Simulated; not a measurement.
**Relaxing a trial structure of C2H6MgSn**

The starting geometry of this gas-phase singlet was optimised with GFN2-xTB.

| atom | x (Å) | y (Å) | z (Å) |
| --- | --- | --- | --- |
| C | 0.8346 | -1.7149 | -0.4635 |
| C | 1.1568 | -1.5919 | 0.9273 |
| Mg | 0.7186 | 0.0487 | -2.1226 |
| Sn | 1.1416 | 0.6284 | 0.4140 |
| H | 0.5901 | -0.4751 | -3.6632 |
| H | 1.6037 | -2.1177 | -1.1181 |
| H | -0.1745 | -2.0308 | -0.7195 |
| H | 2.1321 | -1.9328 | 1.2392 |
| H | 0.3698 | -1.8357 | 1.6292 |
| H | 2.8557 | 0.5328 | -0.1109 |

Predict what it relaxes into with B3LYP-D3(BJ)/def2-SVP.

A new bond forms, giving a structure with H10 bridging Mg3 and Sn4, given below by its coordinates. Contacts that close: Mg3–H10 (2.97 → 2.00 Å).

The energy falls by 0.31 eV over 20 steps:

| step | E − E(last) (eV) |
| --- | --- |
| 1 | 0.310 |
| 3 | 0.118 |
| 5 | 0.111 |
| 7 | 0.110 |
| 9 | 0.110 |
| 12 | 0.030 |
| 14 | 0.005 |
| 16 | 0.000 |
| 18 | 0.000 |
| 20 | 0.000 |

Final geometry (Å):

```yaml
atoms:
  - { symbol: C, position_ang: [0.5929, -1.6863, -0.3503] }
  - { symbol: C, position_ang: [1.2846, -1.6203, 0.9440] }
  - { symbol: Mg, position_ang: [1.1543, -0.1231, -2.0904] }
  - { symbol: Sn, position_ang: [0.8282, 0.6049, 0.6139] }
  - { symbol: H, position_ang: [1.2616, -0.2233, -3.7789] }
  - { symbol: H, position_ang: [1.1678, -2.1838, -1.1560] }
  - { symbol: H, position_ang: [-0.4503, -2.0191, -0.3545] }
  - { symbol: H, position_ang: [2.3489, -1.8667, 0.9704] }
  - { symbol: H, position_ang: [0.7373, -1.9625, 1.8286] }
  - { symbol: H, position_ang: [2.3031, 0.5914, -0.6148] }
```

No frequencies were run, so the end isn't proven a minimum. Atoms past krypton carry core potentials, without spin–orbit terms. Run with an electronic-structure code, 65 s on 2 threads of Intel(R) Xeon(R) Processor @ 2.70GHz, with other jobs on the host.
